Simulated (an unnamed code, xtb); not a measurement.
One start, two levels: C2H8AlN (intended: SMILES [CH3][Al]([CH3])[NH2]), force-field geometry of the drawing.

```xyz
12

C      0.9019    -1.2987     0.9538
Al    -0.1913     0.1245     0.0937
C      0.5798     1.2113    -1.3843
N     -1.9803     0.4438     0.6821
H      1.8115    -0.8461     1.3995
H      1.1969    -2.0483     0.1912
H      0.3061    -1.7927     1.7486
H      1.4784     1.7482    -1.0170
H     -0.1740     1.9460    -1.7345
H      0.8643     0.5435    -2.2231
H     -2.6054     0.2359    -0.1283
H     -2.1879    -0.2673     1.4183
```
Charge 0, spin multiplicity 1.

With GFN2-xTB (xtb) the first stationary point (minimum) lies 0.429 eV below the start; the intended bonds are there; point group C2.

### Question
What does PBE0/def2-TZVP, restricted as run in the unnamed code give from the same start?

### Answer
The same connectivity: the first stationary point (minimum) lies 0.49 eV below the start; the intended bonds are there; point group C2v.
Distances (Å): C1–Al2 1.955, C1–H5 1.095, C1–H6 1.095, C1–H7 1.093, Al2–C3 1.955, Al2–N4 1.775, C3–H8 1.095, C3–H9 1.093, C3–H10 1.095, N4–H11 1.007, N4–H12 1.007; angles (°): Al2–C1–H5 111.3, Al2–C1–H6 111.2, Al2–C1–H7 112.7, H5–C1–H6 106.3, H5–C1–H7 107.5, H6–C1–H7 107.5, C1–Al2–C3 123.3, C1–Al2–N4 118.4, C3–Al2–N4 118.4, Al2–C3–H8 111.2, Al2–C3–H9 112.7, Al2–C3–H10 111.2, H8–C3–H9 107.5, H8–C3–H10 106.3 (the first ones only).  Bonds are judged by distance (1.2 times the sum of covalent radii, 1.32 for bridging hydrogen, 1.5 where pieces are held stiffly; atoms across a flat four-ring of two O, N, S or halogen bridges, and doubly bridged s-block atoms, are not joined).
